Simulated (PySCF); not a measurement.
H6Al2O2, singlet, geometry from GFN2-xTB (such geometries of metal compounds can be far from the true shape). Base run: HF/6-31G* (PySCF).

PySCF was given this input:
```python
from pyscf import gto, scf

mol = gto.M(
    atom='''
Al    1.368479    0.159659    0.003086
Al   -1.368479   -0.159659   -0.003086
O    -0.140818    1.207089   -0.005295
H    -0.251657    2.157200   -0.009463
H     2.064099    0.246815    1.372003
H     2.071565    0.235690   -1.362675
O     0.140818   -1.207089    0.005295
H     0.251657   -2.157200    0.009463
H    -2.071565   -0.235690    1.362675
H    -2.064099   -0.246815   -1.372003
''',
    basis='6-31g*',
    charge=0,
    spin=0,
    verbose=3,
)

mf = scf.RHF(mol)
mf.kernel()
mf.analyze()
```

Variants of this job, named by their change:

```json
[
 {"change": "base", "ΔE vs base (mEh)": "0.000", "fitting functions": "-"},
 {"change": "auxbasis = even-tempered beta=2.0", "ΔE vs base (mEh)": "0.016", "fitting functions": "670"},
 {"change": "auxbasis = def2-svp-ri", "ΔE vs base (mEh)": "667.0", "fitting functions": "304"},
 {"change": "auxbasis = default (with mf = mf.density_fit())", "ΔE vs base (mEh)": "0.201", "fitting functions": "502"},
 {"change": "auxbasis = autoaux", "ΔE vs base (mEh)": "0.164", "fitting functions": "598"},
 {"change": "auxbasis = cc-pvtz-ri", "ΔE vs base (mEh)": "[?]", "fitting functions": "[?]"},
 {"change": "auxbasis = cc-pvqz-jkfit", "ΔE vs base (mEh)": "[?]", "fitting functions": "[?]"},
 {"change": "only_dfj = on; auxbasis = def2-universal-jfit", "ΔE vs base (mEh)": "[?]", "fitting functions": "[?]"},
 {"change": "auxbasis = def2-tzvp-ri", "ΔE vs base (mEh)": "2.919", "fitting functions": "468"},
 {"change": "auxbasis = cc-pvdz-jkfit", "ΔE vs base (mEh)": "0.201", "fitting functions": "502"}
]
```

**Question.** Fill in the missing entries.

**Answer.** 
- auxbasis = cc-pvtz-ri, ΔE vs base (mEh): 2.588
- auxbasis = cc-pvtz-ri, fitting functions: 586
- auxbasis = cc-pvqz-jkfit, ΔE vs base (mEh): 0.073
- auxbasis = cc-pvqz-jkfit, fitting functions: 814
- only_dfj = on; auxbasis = def2-universal-jfit, ΔE vs base (mEh): -0.212
- only_dfj = on; auxbasis = def2-universal-jfit, fitting functions: 266

A fitting set is made for a task (jfit for Coulomb, jkfit for Coulomb and exchange, ri for correlation) and for a family of orbital bases.
